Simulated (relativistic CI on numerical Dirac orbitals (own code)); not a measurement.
**Charge states of fermium**

Calculated at this level of theory: Dirac-Coulomb-Breit CI, orbitals from a KLI potential per configuration, model QED (radiative potential, 1s self-energy scaled to tabulated hydrogen-like ionisation energies), valence Slater integrals scaled by 0.9 (own radial code, finite nucleus).

Each species is treated in one configuration, given outside its closed core. Radial values are for the open shell of highest l, unscaled and averaged over j; ζ includes the Breit term. Labels give the leading LS character, summed over repeated terms.

| Ion | Configuration | Its lowest level | LS weight (%) | ⟨r⟩ (bohr) | ⟨r²⟩ (bohr²) | ζ (cm⁻¹) | F² (cm⁻¹) | F⁴ (cm⁻¹) |
| --- | --- | --- | --- | --- | --- | --- | --- | --- |
| Fm52+ | 4d¹⁰4f² | ³H4 | 79 | 0.2631 | 0.07843 | 56020 | 406100 | 266900 |
| Fm53+ | 4d¹⁰4f | ²F°5/2 | 100 | 0.2611 | 0.07716 | 57150 |  |  |
| Fm54+ | 4d¹⁰ | ¹S0 | 100 |  |  |  |  |  |
| Fm55+ | 4d⁹ | ²D5/2 | 100 | 0.2805 | 0.09018 | 272200 |  |  |
| Fm56+ | 4d⁸ | ³F4 | 83 | 0.2791 | 0.08926 | 275500 | 356400 | 242700 |
| Fm57+ | 4d⁷ | ⁴F9/2 | 53 | 0.2777 | 0.08836 | 278900 | 358100 | 243900 |
| Fm58+ | 4d⁶ | J = 4 (mixed) | 43 | 0.2763 | 0.08747 | 282200 | 359800 | 245100 |
| Fm59+ | 4d⁵ | J = 5/2 (mixed) | 28 | 0.2749 | 0.0866 | 285600 | 361400 | 246200 |
| Fm60+ | 4d⁴ | ³P0 | 62 | 0.2735 | 0.08574 | 289000 | 363100 | 247400 |
| Fm61+ | 4d³ | J = 3/2 (mixed) | 43 | 0.2722 | 0.08489 | 292400 | 364800 | 248600 |
| Fm62+ | 4d² | ³F2 | 70 | 0.2708 | 0.08405 | 295900 | 366400 | 249800 |
| Fm63+ | 4d | ²D3/2 | 100 | 0.2695 | 0.08323 | 299400 |  |  |
| Fm64+ | 3d¹⁰4s²4p⁶ | ¹S0 | 100 |  |  |  |  |  |
| Fm65+ | 3d¹⁰4s²4p⁵ | ²P°3/2 | 100 | 0.2676 | 0.08156 | 2.604e+06 |  |  |
| Fm66+ | 3d¹⁰4s²4p⁴ | ³P2 | 68 | 0.2666 | 0.08095 | 2.628e+06 | 373900 |  |
| Fm67+ | 3d¹⁰4s²4p³ | J = 3/2 (mixed) | 49 | 0.2655 | 0.08034 | 2.652e+06 | 375200 |  |
| Fm68+ | 3d¹⁰4s²4p² | ³P0 | 68 | 0.2645 | 0.07974 | 2.675e+06 | 376400 |  |
| Fm69+ | 3d¹⁰4s²4p | ²P°1/2 | 100 | 0.2635 | 0.07915 | 2.699e+06 |  |  |
| Fm70+ | 3d¹⁰4s² | ¹S0 | 100 |  |  |  |  |  |
| Fm71+ | 3d¹⁰4s | ²S1/2 | 100 | 0.25 | 0.07069 |  |  |  |
| Fm72+ | 3d¹⁰ | ¹S0 | 100 |  |  |  |  |  |
| Fm73+ | 3d⁹ | ²D5/2 | 100 | 0.1196 | 0.01661 | 903900 |  |  |
| Fm74+ | 3d⁸ | ³F4 | 83 | 0.119 | 0.01642 | 916100 | 856300 | 552700 |
| Fm75+ | 3d⁷ | ⁴F9/2 | 52 | 0.1183 | 0.01623 | 928400 | 861600 | 556300 |

Timing: 24 timed runs behind this took 0.05 to 0.1 s of wall time each (median 0.07 s), on one thread (processor not recorded).
